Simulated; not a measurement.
Values are calculated unless marked as measured or tabulated.
Og, 118 electrons, occupied as [Rn] 5f14 6d10 7s2 7p6 (a chosen configuration; the ground configuration is not known). Level of theory: non-relativistic Kohn-Sham, TPSS, spin-polarised, spherical densities, point nucleus; meta-GGA in the generalised Kohn-Sham scheme; relativity is left out, which matters for an element this heavy (a radial shooting solver on a logarithmic mesh with Libxc functionals).

X-ray form factor f0, the Fourier transform of the density (f0(0) = 118):

| sin(theta)/lambda (1/angstrom) | f0 (electrons) |
|---|---|
| 0.05 | 116.106 |
| 0.1 | 111.320 |
| 0.15 | 105.391 |
| 0.2 | 99.534 |
| 0.25 | 94.132 |
| 0.3 | 89.138 |
| 0.4 | 79.980 |
| 0.5 | 71.879 |
| 0.6 | 64.995 |
| 0.8 | 54.302 |
| 1 | 46.162 |
| 1.25 | 38.426 |
| 1.5 | 32.947 |
| 2 | 25.362 |

Timing: the run behind this needed 2.9 s of wall time on one thread (processor not recorded).
